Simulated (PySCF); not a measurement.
Au(NCMe)(SiH3), C2H6AuNSi (singlet state).
Geometry (PBE0-D3(BJ)/def2-SVP, Å), atoms numbered from 1 in this order:
```
atom  x, y, z in Å
Au1   -0.0193    0.0129   -1.3294
N2     0.0045   -0.0066    0.8360
C3     0.0233   -0.0169    1.9892
C4     0.0439   -0.0319    3.4369
H5     0.2646    0.9751    3.8186
H6     0.8168   -0.7282    3.7924
H7    -0.9343   -0.3552    3.8206
Si8   -0.0443    0.0337   -3.6553
H9     1.2958    0.3606   -4.2507
H10   -1.0038    1.0454   -4.2149
H11   -0.4472   -1.2890   -4.2435
```

The closed-shell ground state was solved at several levels (PySCF, density fitting, gas phase). Atoms past krypton carry effective core potentials; spin–orbit coupling is left out.

| level | basis functions | HOMO (eV) | LUMO (eV) | gap (eV) | dipole (D) |
| --- | --- | --- | --- | --- | --- |
| KT2/pcSseg-1 (def2-TZVP on Au) | 145 | -5.74 | -1.68 | 4.06 | 9.10 |
| CAM-B3LYP/def2-SVPD | 167 | -7.70 | 0.29 | 7.99 | 9.83 |

Problem. What might PBE0/pcSseg-1 (def2-TZVP on Au) (145 basis functions) give for the same quantities?

Solution. HOMO -6.56 eV, LUMO -0.74 eV, gap 5.82 eV, dipole 9.68 D.

Problem. Over all these levels, which gives the widest orbital gap and which the narrowest?

Solution. CAM-B3LYP/def2-SVPD (range-separated hybrid) has the widest, 7.99 eV, and KT2/pcSseg-1 (def2-TZVP on Au) (GGA) the narrowest, 4.06 eV. Functional and basis both differ between the two, so the spread mixes both effects.

Problem. How far do the dipole and the HOMO energy spread over the levels?

Solution. The dipole runs from 9.10 to 9.83 D (mean 9.53 D) and the HOMO from -7.70 to -5.74 eV.

Wall-clock times with 11 atoms in the input: PBE0/pcSseg-1 Au:def2-TZVP NMR shielding, 14 s; KT2/pcSseg-1 Au:def2-TZVP NMR shielding, 18 s; TDDFT CAM-B3LYP/def2-SVPD, 51 s. They ran on one thread (processor not recorded). This isn't a like-for-like benchmark.
